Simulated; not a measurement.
Reactions of `C=CCOC(C)=O`.

Program: an electronic-structure code. Geometries: PBE0-D4/def2-TZVP. ΔE: electronic, gas phase. CCSD(T)/CBS is the MP2 limit (def2-TZVPP, def2-QZVPP) plus CCSD(T) − MP2 in def2-TZVPP, frozen cores. This one scheme is used for every species. DFT in def2-TZVPP. No spin–orbit coupling; open shells (•) take unrestricted orbitals. def2 core potentials past Kr. For Ge, I outer-core shells are correlated without core-valence functions, which leaves a few kJ/mol of doubt a bond. Scalar relativity is left out up to krypton. Each species was taken in one conformer, which may not be the lowest. Close contacts that the SMILES don't draw, and that count in the energies: Ge···O 2.15 Å in `CC(=O)[O][Ge]([F])([F])[F]`.

| reaction | B2PLYP (kcal/mol) |
| --- | --- |
| `C=CCOC(C)=O` + `OCF` → `C=CCOCF` + `CC(=O)O` | -0.5 |
| `C=CCOC(C)=O` + `BI` → `C=CBI` + `COC(C)=O` | -14.6 |
| `C=CCOC(C)=O` + H₂ → `C=CCOC=O` + CH₄ | -10.8 |
| `C=CCOC(C)=O` → `C[C]=O`• + `C=CC[O]`• | 99.8 |
| `C=CCOC(C)=O` + `O[SiH2]O[SiH](O)O` → `CO[SiH](O)O[SiH2]O` + `C=CCOC=O` | 19.2 |
| `C=CCOC(C)=O` + `[OH][Ge]([F])([F])[F]` → `CC(=O)[O][Ge]([F])([F])[F]` + `C=CCO` | 4.6 |
| `C=CCOC(C)=O` + CH₃OH → `COCOC(C)=O` + `C=C` | 4.4 |
| `C=CCOC(C)=O` → `C=C(C)C(=O)OC` | -1.5 |
| `C=CCOC(C)=O` + H₂ → `COC(C)=O` + `C=C` | -12.0 |

(1) Give the CCSD(T)/CBS values in the same order. (Estimate.)

Largest T1 diagnostic: 0.020, for `C=CC[O]`•.

Answers

(1) Computed: 0.0, -13.8, -9.0, 106.0, 20.4, 4.3, 5.2, -1.3, -10.4 kcal/mol.

Wall-clock times of runs on species here (2 to 15 atoms): PBE0-D4/def2-TZVPP single point (21 runs), 0.05 to 16 s each on 2 to 4 threads, plus one NVIDIA H100 GPU for 6 of the runs; PBE0-D4/def2-TZVP vibrational analysis (15 runs), 0.15 s to 2.4 min each on 2 to 4 threads, plus one NVIDIA H100 GPU for one of the runs. They ran on various AMD EPYC, Arm Neoverse and Intel Xeon processors (where recorded). Some hosts and some GPUs were shared with other jobs. The program was a development build.
